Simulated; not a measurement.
The numbers below are computed, except where a source is named.
Question: Valence configurations of Es3+ (all share [Rn]). Code: a radial shooting solver on a logarithmic mesh with Libxc functionals. Model: scalar-relativistic Kohn-Sham, PBE, spin-unpolarised, spherical densities, finite nucleus; Fermi nuclear charge, rms radius 5.85 fm (estimated from 0.836 A^(1/3) + 0.57 fm). Order these by energy: 5f8 6d1 7p1; 5f8.5 7s0.5 7p1; 5f9.5 7p0.5; 5f6.5 7s0.5 7p3; 5f10; 5f8.5 6d1 7s0.5; 5f9 7p1; 5f9 6d1; 5f6.5 6d3.5; 5f7 6d3.

Answer: From the lowest, in eV above it: 5f10 0.000; 5f9.5 7p0.5 9.066; 5f9 6d1 12.001; 5f8.5 6d1 7s0.5 19.304; 5f9 7p1 19.643; 5f8.5 7s0.5 7p1 27.798; 5f8 6d1 7p1 35.869; 5f7 6d3 45.677; 5f6.5 6d3.5 56.222; 5f6.5 7s0.5 7p3 92.548. NIST lists [Rn] 5f10 as the ground configuration; this level of theory agrees among the configurations tried. The energies are those of spherical spin-averaged densities, not of single terms.

Run times: 10 timed runs behind this took 0.23 to 0.25 s of wall time each (median 0.24 s), on one thread (processor not recorded).
